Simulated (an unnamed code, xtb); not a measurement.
One start relaxed at several levels (xtb for GFN2-xTB, else the unnamed code in def2-TZVP; correlated levels with the program's default frozen cores; the unnamed code runs unrestricted): GaH4, start shape: square pyramidal with the centre at the apex.

```xyz
5

Ga     0.1574     0.3337     0.3512
H     -0.1114     0.9211    -1.0098
H     -1.3359     0.1519     0.2698
H      0.0327    -1.0879     0.8342
H      1.2572    -0.3186    -0.4454
```
Charge 0, spin multiplicity 2.

The start has about C4v symmetry, which a relaxation tends to keep; saddle points are then followed down their imaginary modes, and whether a run stops on one can hang on numerical noise. Bonds are judged by distance (1.2 times the sum of covalent radii, 1.32 for bridging hydrogen, 1.5 where pieces are held stiffly; atoms across a flat four-ring of two O, N, S or halogen bridges, and doubly bridged s-block atoms, are not joined).

The multiplicity alone is fixed; the levels may sit in different spatial states.

| level | first stationary point | lowering from it (kcal/mol) | final structure | point group | Ga–H bonds (Å) | H–H bonds (Å) | lowest mode (cm⁻¹) | rough cost (core-s, shared machine) |
|---|---|---|---|---|---|---|---|---|
| GFN2-xTB | first-order saddle, 392i cm⁻¹ | 5.8 | same bonds, four-coordinate with largest angles of 130° and 130° | D2d | 1.569 | - | 348 | - |
| HF | saddle of order 3, 823i, 823i, 555i cm⁻¹ | 30.7 | separated GaH3 + H (closest contact H···H 5.1 Å), [GaH3].[H] | Cs | 1.576 | - | - | 80 |
| r2SCAN0 | saddle of order 2, 1105i, 1105i cm⁻¹ | 65.5 | lost Ga–H; formed H–H, centre pyramidal, angles summing to 310° (bonds: 3 Ga–H, 1 H–H); an H2 unit (H–H 0.75 Å) sits side-on at Ga | Cs | 1.576 to 2.257 | 0.753 | 158 | 200 |
| MP2 | first-order saddle, 728i cm⁻¹ (smaller imaginary values count as noise) | 9.2 | same bonds, four-coordinate with largest angles of 142° and 142° | D2d | 1.590 | - | 596 | 80 |
| CCSD(T) | saddle of order 3, 794i, 283i, 283i cm⁻¹ | 38.9 | complex of GaH2 + H2 (closest contact Ga···H 2.4 Å), [GaH2].[H][H]; an H2 unit (H–H 0.75 Å) sits side-on at Ga | Cs | 1.583 | 0.750 | 103 | 3000 |

GFN2-xTB: This xTB method has no spin polarisation; the multiplicity only sets the occupations.
HF, r2SCAN0: At the end point <S²> = 0.75.
HF, CCSD(T): At the end point: Which piece holds the spin is not read from the run.
HF, CCSD(T): At the end point: Distances between the pieces and their soft modes are only loosely converged.
MP2: Another start of this set ends 11.1 kcal/mol lower at this level (GaH3 + H, closest contact Ga···H 2.48 Å; C3v).
MP2: At the end point <S²> of the reference = 0.80.
CCSD(T): At the end point <S²> of the reference = 0.75.
